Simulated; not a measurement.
Two isomers of C3H10BN: A = `CBN(C)C`, B = `CCCBN`.

Gas-phase electronic energies from the program, PBE0-D4/def2-TZVP geometries. CCSD(T)/CBS adds triple-zeta CCSD(T) − MP2 to the extrapolated MP2 energy (def2 sets, frozen cores). DFT in def2-TZVPP. B3LYP here is the variant with VWN-RPA as its local correlation; programs differ in this. Each species was taken in one conformer, which may not be the lowest.

Problem. Which is lower in electronic energy at CCSD(T)/CBS, and by how much? (An estimate is asked.)

Solution. The calculation gave: B, by 44.2 kJ/mol.

Problem. Give E(B) − E(A) in kJ/mol with CCSD(T)/def2-TZVPP, CCSD/def2-TZVPP, HF/def2-TZVPP, r2SCAN-D4, PBE0-D4, ωB97M-V, B3LYP-D4. (An estimate is asked.)

Solution. Computed: CCSD(T)/def2-TZVPP -42.0, CCSD/def2-TZVPP -43.7, HF/def2-TZVPP -46.6, r2SCAN-D4 -41.6, PBE0-D4 -41.9, ωB97M-V -44.3, B3LYP-D4 -38.2. None reverses the order clearly.

Largest T1 diagnostic: 0.012.

From PBE to PBE0 (25 % exact exchange), in def2-TZVPP and without D4, E(B) − E(A) moves by −3.3 kJ/mol.

Wall times of runs on species here: CCSD(T)/def2-TZVPP single point (2 runs), 10 s to 10 min each. They ran on 2 to 4 threads of Arm Neoverse V2 (where recorded), plus one NVIDIA H100 GPU for one of the runs. Some shared hosts and GPUs; development build.
